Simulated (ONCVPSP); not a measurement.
## Te: ONCV pseudisation with LDA (Perdew-Zunger), fully relativistic reference atom.

- Element: Te (Z = 52)
- Generator: ONCVPSP 4.0.1
- Type: optimised norm-conserving Vanderbilt (ONCV)
- Functional: LDA (Perdew-Zunger)
- Relativity: fully relativistic
- Frozen core: [Kr] 4d10
- Valence charge: 6
- Reference configuration: 5s2 5p4
- Partial waves: 5s: rc 1.45 bohr, ncon 4, nbas 8, qcut 5.3 1/bohr, 2 projectors, debl 0.9 Ha; 5p: rc 2.05 bohr, ncon 3, nbas 7, qcut 3.4 1/bohr, 3 projectors, debl 0.6 Ha
- Local potential: polynomial inside 1.30 bohr (lpopt 5, dvloc0 0 Ha)
- Core correction: Teter function fitted to the true core (icmod 2), fcfact 0.65

Open shells are filled in proportion to 2j + 1.

All-electron outer shells of the reference configuration (LDA (Perdew-Zunger), scalar-relativistic, ld1.x):

| shell | level (eV) | outermost node (bohr) | outermost maximum (bohr) |
| --- | --- | --- | --- |
| 4p | -114.19 | 0.38 | 0.74 |
| 4d | -41.70 | 0.36 | 0.81 |
| 5s | -15.36 | 0.91 | 1.77 |
| 5p | -6.12 | 1.00 | 2.17 |

Question: Does this generation succeed?

Answer: No. ONCVPSP 4.0.1 stopped with "optimize: ERROR ps0norm > uunorm, code will stop": the continuity conditions at rc already need more norm inside rc than the all-electron wave has, so norm conservation cannot be met. It happened in the s channel.

The ONCVPSP run behind this lasted 0.3 s of wall time on one thread (processor not recorded).
